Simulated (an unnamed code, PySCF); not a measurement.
One group Y is varied and pulled off as a radical: Y-Sb(OH)2. Isolated molecules, 0 K electronic values unless said otherwise. Each species was relaxed from one start; no search for lower structures was made at this level. In the def2 sets, heavy atoms carry core potentials. Strings in code marks are SMILES.

Quantity: electronic energy of isomers of C4H11O2Sb relative to `C[C](C)(C)[Sb]([OH])[OH]`, in kJ/mol.

Level 1: B3LYP/6-31G* (LANL2DZ on Sb) // B3LYP-D3(BJ)/def2-SVP (PySCF)
Level 2: PBE/6-31G* (LANL2DZ on Sb) // B3LYP-D3(BJ)/def2-SVP (PySCF)
Level 3: HF/6-31G* (LANL2DZ on Sb) // B3LYP-D3(BJ)/def2-SVP (PySCF)
Level 4: HF/def2-TZVPP // B3LYP-D3(BJ)/def2-SVP (unnamed code)

```json
[
 {"species": "`CCC[CH2][Sb]([OH])[OH]`", "level 2": "4.20", "level 3": "-7.98", "level 4": "-14.64"}
]
```

### Question
What does level 1 give for each?

### Answer

- `CCC[CH2][Sb]([OH])[OH]`: -1.96
